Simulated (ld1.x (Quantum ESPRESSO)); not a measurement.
## Logarithmic derivatives: protactinium, TM

* Element: Pa (Z = 91)
* Generator: ld1.x (Quantum ESPRESSO) 7.5
* Type: norm-conserving Troullier–Martins (Kleinman–Bylander form)
* Functional: PBE
* Relativity: scalar-relativistic
* Frozen core: [Xe] 4f14 5d10
* Valence charge: 13
* Reference configuration: 5f2 6s2 6p6 6d1 7s2 7p0
* Partial waves: 6s (bound): rc 2.70 bohr; 6p (bound): rc 3.15 bohr; 5f (bound): rc 2.00 bohr; 6d (bound): rc 2.60 bohr
* Local potential: the d channel
* Core correction: a·sin(br)/r model core inside 1.80 bohr

Occupied shells without a wave of their own: 7s. They enter only through the test configuration that unscreens the potential, and ld1.x also counts them in the model core charge.

The phase is arctan(r·u′/u) with u = r·R(r), unwrapped; energies in Ry, scanned from -5 to 5 Ry. A pole is an energy at which the radial function vanishes at the test radius. The pseudo phase is shifted by a multiple of π to meet the all-electron one at the reference energy, and phase errors are pseudo minus all-electron; the curves can meet again beyond the range given. Levels narrower than the energy grid can be missing from the lists of poles.

```
channel  radius (bohr)  reference energy (Ry)  poles, all-electron  poles, pseudo  unbroken range about the reference energy with phases within 0.05 rad  phase error 1 Ry above the reference energy (rad)
      s           3.39                  -3.36          -3.33, 1.55    -3.33, 0.93                                                             below -0.9                                             -0.002
      p           3.39                  -1.65          -1.52, 2.97    -1.52, 2.57                                                              below 0.2                                             -0.005
      d           3.39                  -0.17                 0.52     0.52, 4.81                                                              below 2.0                                             -0.003
      f           3.39                  -0.17          -0.09, 3.09    -0.09, 3.50                                                              below 0.9                                             +0.037
```

The potential misses its own reference levels by up to 0.7 eV. ld1.x takes every shell without a wave as core, so the model core holds the 7s electrons as well and exchange and correlation see them twice. This cancels in the reference configuration, but the file is broken for other ones, and its errors say nothing about a proper core correction.

Phases in the s channel:

| E (Ry) | all-electron | pseudo |
| --- | --- | --- |
| -5.00 | 1.424 | 1.424 |
| -4.74 | 1.419 | 1.419 |
| -4.48 | 1.412 | 1.412 |
| -4.22 | 1.405 | 1.404 |
| -3.96 | 1.394 | 1.394 |
| -3.70 | 1.376 | 1.375 |
| -3.44 | 1.260 | 1.260 |
| -3.18 | -1.716 | -1.717 |
| -2.92 | -1.750 | -1.751 |
| -2.66 | -1.769 | -1.770 |
| -2.40 | -1.787 | -1.789 |
| -2.14 | -1.808 | -1.810 |
| -1.88 | -1.833 | -1.837 |
| -1.62 | -1.865 | -1.872 |
| -1.36 | -1.910 | -1.922 |
| -1.10 | -1.977 | -2.003 |
| -0.84 | -2.090 | -2.151 |
| -0.58 | -2.311 | -2.499 |
| -0.32 | -2.831 | -3.375 |
| -0.06 | -3.701 | -4.152 |
| 0.20 | -4.216 | -4.448 |
| 0.46 | -4.436 | -4.584 |
| 0.72 | -4.549 | -4.664 |
| 0.98 | -4.619 | -4.721 |
| 1.24 | -4.668 | -4.769 |
| 1.50 | -4.706 | -4.815 |
| 1.76 | -4.737 | -4.865 |
| 2.02 | -4.765 | -4.931 |
| 2.28 | -4.793 | -5.035 |
| 2.54 | -4.822 | -5.247 |
| 2.80 | -4.855 | -5.859 |
| 3.06 | -4.895 | -6.972 |
| 3.32 | -4.948 | -7.431 |
| 3.58 | -5.028 | -7.601 |
| 3.84 | -5.168 | -7.687 |
| 4.10 | -5.471 | -7.740 |
| 4.36 | -6.213 | -7.777 |
| 4.62 | -7.042 | -7.805 |
| 4.88 | -7.397 | -7.829 |

The run behind this took 2.6 s (wall time) on one thread (processor not recorded).
